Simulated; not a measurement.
The numbers below are computed, except where a source is named.
I+, 52 electrons, occupied as [Kr] 4d9 5s2 5p4 4f1 (not the ground configuration). Code: a radial shooting solver on a logarithmic mesh with Libxc functionals. Model: Dirac Kohn-Sham, PBE, spin-unpolarised, spherical densities, finite nucleus; open shells fill j = l - 1/2 first; Fermi nuclear charge, rms radius 4.75 fm.

Normalised radial functions P(r) = r R(r) (large component), r in bohr:

```
   r/bohr * 4p3/2, o 5s1/2, + 5d3/2 (the largest magnitude, 1.3, reaches the edge; | marks zero, & curves that meet)
 0.002919                             &o
 0.003425                             &o
  0.00402                             & o
 0.004755                             & o
  0.00558                             & o
 0.006548                             +*o
 0.007684                             +*o
 0.009018                             +*o
  0.01058                             +* o
  0.01252                             + *o
  0.01469                             + *o
  0.01724                             + o*
  0.02023                             + o *
  0.02374                             + o  *
  0.02786                             +o    *
  0.03269                             &      *
  0.03867                            o+       *
  0.04539                           o +        *
  0.05326                          o  |+        *
   0.0625                         o   |+        *
  0.07335                         o   |+       *
  0.08607                         o   | +     *
   0.1018                          o  | +  *
   0.1195                           o |* +
   0.1402                         *   |o +
   0.1645                    *        |  &
   0.1931                *            |  + o
   0.2266              *              |  +  o
   0.2681               *             | +   o
   0.3146                    *        |+ o
   0.3691                            &|
   0.4332                        o +  |       *
   0.5084                     o   +   |                *
   0.5966                    o   +    |                       *
   0.7057                      o +    |                          *
   0.8281                         + o |                         *
   0.9718                           + |   o                *
     1.14                             +          o   *
    1.338                             |  +      *     o
    1.571                             |    *+           o
    1.843                             | *      +       o
     2.18                             |*         +  o
    2.559                             *          o+
    3.002                             *      o    +
    3.523                             *   o      +
    4.135                             * o      +
    4.852                             *o     +
     5.74                             &    +
    6.736                             &  +
    7.904                             & +
    9.276                             &+
    10.89                             &
    12.77                             &
    15.11                             &
    17.73                             &
    20.81                             &
    24.42                             &
```

4p3/2: eigenvalue -146.74 eV, 2 radial nodes at r = 0.122, 0.378 bohr, <r> = 0.795 bohr, 90 % of the charge inside 1.16 bohr. 5s1/2: eigenvalue -33.265 eV, 4 radial nodes at r = 0.0338, 0.134, 0.358, 0.874 bohr, <r> = 1.83 bohr, 90 % of the charge inside 2.64 bohr. 5d3/2 (empty): eigenvalue -7.310 eV, 2 radial nodes at r = 0.341, 1.12 bohr, <r> = 3.39 bohr, 90 % of the charge inside 5.22 bohr.

Timing: the calculation behind this took 0.23 s (wall time) on one thread of Arm Neoverse N1. The host was shared with other jobs.
